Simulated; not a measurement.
Consider the ligand exchange at the Si–O bond: `CCO[SiH2]Cl` + `CC(=O)O` → `CC(=O)O[SiH2]Cl` + `CCO`.

Gas-phase electronic energies from the program, PBE0-D4/def2-TZVP geometries. CBS: MP2 limit from def2 TZ/QZ plus the TZ coupled-cluster correction, frozen cores. Functionals use def2-TZVPP. B3LYP here is the variant with VWN-RPA as its local correlation; programs differ in this. One conformer a species, not always the lowest.

`CCO[SiH2]Cl`:

Cartesian coordinates in Å:
```
C -0.210 1.594 1.084
C -0.340 0.623 -0.060
O 0.305 -0.595 0.285
Si 0.590 -1.810 -0.756
Cl -1.170 -2.599 -1.475
H 0.841 1.805 1.294
H -0.710 2.534 0.840
H -0.665 1.184 1.987
H 0.113 1.037 -0.970
H -1.395 0.422 -0.278
H 1.339 -1.336 -1.945
H 1.302 -2.860 -0.005
```

`CC(=O)O`:

Cartesian coordinates in Å:
```
C 0.301 0.882 -0.230
C 0.016 -0.578 -0.079
O 0.520 -1.464 -0.713
O -0.900 -0.807 0.881
H -0.619 1.414 -0.479
H 0.664 1.288 0.716
H 1.043 1.031 -1.010
H -1.026 -1.766 0.915
```

`CC(=O)O[SiH2]Cl`:

Z-matrix (Å, degrees):
```
C
C 1 1.491
H 1 1.092 2 109.5
H 1 1.092 2 109.5 3 -117.2
H 1 1.087 2 110.0 3 121.4
O 2 1.207 1 125.9 3 -121.2
O 2 1.342 1 113.6 3 58.8
Si 7 1.689 2 112.9 1 -180.0
Cl 8 2.045 7 103.2 2 -180.0
H 8 1.472 7 111.0 2 64.5
H 8 1.472 7 111.0 2 -64.5
```

`CCO`:

```xyz
9

C    -0.602   -0.354   -0.588
C     0.273    0.573    0.226
O     0.744   -0.022    1.418
H    -0.988    0.156   -1.475
H    -1.449   -0.704    0.006
H    -0.039   -1.228   -0.929
H    -0.297    1.450    0.544
H     1.111    0.938   -0.385
H     1.245   -0.808    1.184
```

| level | ΔE (kJ/mol) |
| --- | --- |
| LDA (SPW92) | 21.1 |
| revPBE-D4 | 20.6 |
| B97M-V | 22.0 |
| PBE0-D4 | 20.9 |
| B3LYP-D4 | 23.5 |
| PBE | 21.5 |
| BLYP | 24.6 |
| BHLYP | 23.3 |

Question: What does CCSD(T)/CBS give? (An estimate is asked.)

Answer: the program gave: +19.0 kJ/mol. The listed levels differ from it by 2.1, 1.6, 3.0, 1.9, 4.5, 2.5, 5.6, 4.3 kJ/mol.

Largest T1 diagnostic among the species: 0.015.

Leaving LDA and LC-ωPBE aside and taking each functional with its dispersion term where it has one, the values, not all of them listed here, spread over 3.9 kJ/mol, from PBE-QIDH to BLYP-D4. In def2-TZVPP, CCSD(T) changes the Hartree–Fock value by −5.4 kJ/mol (the triples alone add −0.9 kJ/mol) and MP2 changes it by −4.1 kJ/mol.

CCSD(T)/CBS has its own doubt, a few kJ/mol and more with outer-core shells, so smaller differences from it don't rank the levels.

Wall-clock times of runs on species here (8 to 12 atoms): BLYP-D4/def2-TZVPP single point (4 runs), 0.9 to 3.8 s each on 2 to 4 threads; PBE-D4/def2-TZVPP single point (4 runs), 1.1 to 4.7 s each on 2 to 4 threads; LC-wPBE/def2-TZVPP single point, 3.2 s on 4 threads; B3LYP-D4/def2-TZVPP single point (4 runs), 1.5 to 9.5 s each on 2 to 4 threads; PBE0-D4/def2-TZVP relaxation (4 runs), 14 to 99 s each on 2 to 4 threads; CCSD(T)/def2-TZVPP single point (4 runs), 15 s to 6.1 min each on 2 to 4 threads. They ran on Arm Neoverse N1 or Arm Neoverse V2 (where recorded). Some hosts were shared, and the program was a development build.
